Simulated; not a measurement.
Values are calculated unless marked as measured or tabulated.
Md3+, 98 electrons, occupied as [Rn] 5f12. Code: a radial shooting solver on a logarithmic mesh with Libxc functionals. Model: scalar-relativistic Kohn-Sham, SCAN, spin-unpolarised, spherical densities, finite nucleus; meta-GGA in the generalised Kohn-Sham scheme; Fermi nuclear charge, rms radius 5.89 fm (estimated from 0.836 A^(1/3) + 0.57 fm).

Unscreened Slater integrals over Kohn-Sham orbitals (eV).

| integral | value |
|---|---|
| F0(5f,5f) | 24.029 |
| F2(5f,5f) | 11.902 |
| F4(5f,5f) | 7.7733 |
| F6(5f,5f) | 5.7098 |
| F0(5f,6p) | 18.302 |
| F2(5f,6p) | 7.8312 |
| G2(5f,6p) | 4.8704 |
| G4(5f,6p) | 3.6242 |
| F0(5f,6s) | 21.421 |
| G3(5f,6s) | 6.4512 |
| F0(5f,5d) | 27.733 |
| F2(5f,5d) | 13.363 |
| F4(5f,5d) | 8.6921 |
| G1(5f,5d) | 16.100 |
| G3(5f,5d) | 9.9837 |
| G5(5f,5d) | 7.1416 |
| F0(6p,6p) | 15.979 |
| F2(6p,6p) | 8.7868 |
| F0(6p,6s) | 17.557 |
| G1(6p,6s) | 10.723 |
| F0(6p,5d) | 19.559 |
| F2(6p,5d) | 6.2950 |
| G1(6p,5d) | 1.7209 |
| G3(6p,5d) | 1.6586 |
| F0(6s,6s) | 19.998 |
| F0(6s,5d) | 23.600 |
| G2(6s,5d) | 3.9602 |
| F0(5d,5d) | 33.655 |
| F2(5d,5d) | 17.792 |
| F4(5d,5d) | 12.155 |

Derived for the open shells (J is the average intra-shell exchange parameter used in DFT+U). 5f: F4/F2 = 0.653, F6/F2 = 0.480, J = (286 F2 + 195 F4 + 250 F6)/6435 = 0.9864 eV.

Timing: the calculation behind this took 0.16 s of wall time on one thread (processor not recorded).
